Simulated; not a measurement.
Molecular dynamics of F$_{2}$H$_{3}$NSi

Input:

```yaml
crystal:
  periodic: [false, false, false]
  atoms:
    - { symbol: Si, position_ang: [-0.2958, -1.221, -0.3358] }
    - { symbol: F, position_ang: [0.9898, -1.2917, -1.2902] }
    - { symbol: F, position_ang: [-1.3141, -0.5927, -1.4032] }
    - { symbol: H, position_ang: [-0.1916, -0.3373, 0.9509] }
    - { symbol: "N", position_ang: [0.2265, 0.8409, 0.4677] }
    - { symbol: H, position_ang: [-0.4905, 1.5288, 0.6471] }
    - { symbol: H, position_ang: [1.0758, 1.073, 0.9635] }
magnetization:
  spin_polarized: true
basis:
  gaussian: { orbitals: "6-31G" }
hamiltonian:
  xc: b3lyp
  dispersion: d4
md:
  timestep: 0.5
  n_steps: 150
  ensemble: nve
  temperature: 1000.0
  initial_velocities: maxwell_boltzmann
  seed: 17826
```

Launched with:

```bash
$ dft run input.yaml --threads 1 --pin off --max-ram 2048MiB --backend cpu --events-out ev --progress --plain --runs-dir out
```

It starts from a rough guess of a transition structure, not a stationary point.

Output, in part (step lines, the closing report, with atoms numbered from 0):

```
md step     0: t =     0.00 fs  T =  1000.0 K  F+E_penalty+E_count = -14847.97084326 eV  E_kin = 0.646300 eV  conserved = -14847.32454327 eV  (26 SCF iters)
[... lines left out ...]
Total energy: -14848.60156190 eV, -545.6760426561 hartree
Atom 0 at    -0.491406    -1.725283    -0.530299 Å, force    -0.218088     1.576576    -1.438925 eV/Å
Atom 1 at     1.033937    -1.007172    -0.992605 Å, force    -0.919784    -0.808245     0.164035 eV/Å
Atom 2 at    -1.537664    -0.556960    -1.425710 Å, force     1.192447    -1.295114     1.086566 eV/Å
Atom 3 at     0.010040     0.625849     0.367474 Å, force     0.003512     0.809741    -0.333969 eV/Å
Atom 4 at     0.723661     1.312871     0.570288 Å, force     2.035679     1.048324     0.413824 eV/Å
Atom 5 at     0.664714     2.309396     0.009855 Å, force     0.796898    -4.013425     2.099413 eV/Å
Atom 6 at     1.642238     0.784907     0.993085 Å, force    -2.890663     2.682143    -1.990943 eV/Å
Dipole moment:    -0.000838    -0.497286     0.155041 e Å
```

The steps, from the saved trajectory:

```json
{"time (fs)": "0.0", "T (K)": "1000", "potential energy less start (eV)": "0.000", "conserved less start (meV/atom)": "0.00"}
{"time (fs)": "2.5", "T (K)": "1464", "potential energy less start (eV)": "-0.298", "conserved less start (meV/atom)": "0.34"}
{"time (fs)": "5.0", "T (K)": "2569", "potential energy less start (eV)": "-1.021", "conserved less start (meV/atom)": "-0.99"}
{"time (fs)": "7.5", "T (K)": "2737", "potential energy less start (eV)": "-1.123", "conserved less start (meV/atom)": "-0.13"}
{"time (fs)": "10.0", "T (K)": "3631", "potential energy less start (eV)": "-1.702", "conserved less start (meV/atom)": "-0.24"}
{"time (fs)": "12.5", "T (K)": "4028", "potential energy less start (eV)": "-1.957", "conserved less start (meV/atom)": "-0.04"}
{"time (fs)": "15.0", "T (K)": "4465", "potential energy less start (eV)": "-2.249", "conserved less start (meV/atom)": "-1.44"}
{"time (fs)": "17.5", "T (K)": "3206", "potential energy less start (eV)": "-1.420", "conserved less start (meV/atom)": "0.88"}
{"time (fs)": "20.0", "T (K)": "3528", "potential energy less start (eV)": "-1.637", "conserved less start (meV/atom)": "-0.48"}
{"time (fs)": "22.5", "T (K)": "2875", "potential energy less start (eV)": "-1.213", "conserved less start (meV/atom)": "-0.10"}
{"time (fs)": "25.0", "T (K)": "3142", "potential energy less start (eV)": "-1.392", "conserved less start (meV/atom)": "-1.07"}
{"time (fs)": "27.5", "T (K)": "1889", "potential energy less start (eV)": "-0.565", "conserved less start (meV/atom)": "1.38"}
{"time (fs)": "30.0", "T (K)": "1815", "potential energy less start (eV)": "-0.529", "conserved less start (meV/atom)": "-0.38"}
{"time (fs)": "32.5", "T (K)": "1456", "potential energy less start (eV)": "-0.298", "conserved less start (meV/atom)": "-0.46"}
{"time (fs)": "35.0", "T (K)": "2066", "potential energy less start (eV)": "-0.696", "conserved less start (meV/atom)": "-1.01"}
{"time (fs)": "37.5", "T (K)": "2046", "potential energy less start (eV)": "-0.675", "conserved less start (meV/atom)": "0.15"}
{"time (fs)": "40.0", "T (K)": "2294", "potential energy less start (eV)": "-0.833", "conserved less start (meV/atom)": "0.42"}
{"time (fs)": "42.5", "T (K)": "2293", "potential energy less start (eV)": "-0.840", "conserved less start (meV/atom)": "-0.53"}
{"time (fs)": "45.0", "T (K)": "2334", "potential energy less start (eV)": "-0.865", "conserved less start (meV/atom)": "-0.32"}
{"time (fs)": "47.5", "T (K)": "2832", "potential energy less start (eV)": "-1.181", "conserved less start (meV/atom)": "0.46"}
{"time (fs)": "50.0", "T (K)": "3180", "potential energy less start (eV)": "-1.409", "conserved less start (meV/atom)": "0.01"}
{"time (fs)": "52.5", "T (K)": "2983", "potential energy less start (eV)": "-1.287", "conserved less start (meV/atom)": "-0.84"}
{"time (fs)": "55.0", "T (K)": "2858", "potential energy less start (eV)": "-1.199", "conserved less start (meV/atom)": "0.25"}
{"time (fs)": "57.5", "T (K)": "3709", "potential energy less start (eV)": "-1.753", "conserved less start (meV/atom)": "-0.39"}
{"time (fs)": "60.0", "T (K)": "2976", "potential energy less start (eV)": "-1.274", "conserved less start (meV/atom)": "0.42"}
{"time (fs)": "62.5", "T (K)": "2723", "potential energy less start (eV)": "-1.121", "conserved less start (meV/atom)": "-1.00"}
{"time (fs)": "65.0", "T (K)": "1966", "potential energy less start (eV)": "-0.622", "conserved less start (meV/atom)": "0.39"}
{"time (fs)": "67.5", "T (K)": "2855", "potential energy less start (eV)": "-1.207", "conserved less start (meV/atom)": "-1.19"}
{"time (fs)": "70.0", "T (K)": "1989", "potential energy less start (eV)": "-0.634", "conserved less start (meV/atom)": "0.75"}
{"time (fs)": "72.5", "T (K)": "2132", "potential energy less start (eV)": "-0.733", "conserved less start (meV/atom)": "-0.17"}
{"time (fs)": "75.0", "T (K)": "1978", "potential energy less start (eV)": "-0.631", "conserved less start (meV/atom)": "0.24"}
```

The run went to its last step. The conserved energy stayed within 2.6 meV per atom of its start (net change 0.24 meV per atom), so the integration is sound. The system heated up, since it started high on the potential surface and ran downhill. A run of 0.075 ps of so small a system gives no equilibrium averages. The orbitals stay closed-shell, which can raise the energy where a bond breaks towards radicals; this wasn't checked here. Limits of this set-up: no polarisation functions.

The step under study would form Si1–H4, Si1–N5 and break H4–N5. These pairs go: Si1–H4 1.56 → 2.57 Å, Si1–N5 2.27 → 3.45 Å, H4–N5 1.34 → 1.01 Å. In the last frame they stand as before the step (other bonds may differ from the relaxed reactants and products). It ends as F2Si + H3N. Pairs count as bonded within 1.25 times the sum of covalent radii (0.12 Å more for H–H).

Last frame:

```xyz
7
Properties=species:S:1:pos:R:3
Si -0.491 -1.725 -0.530
F 1.034 -1.007 -0.993
F -1.538 -0.557 -1.426
H 0.010 0.626 0.367
N 0.724 1.313 0.570
H 0.665 2.309 0.010
H 1.642 0.785 0.993
```

Time of the run: 5 min on 1 thread of Arm Neoverse V2, on a shared host, peak memory 0.13 GiB.
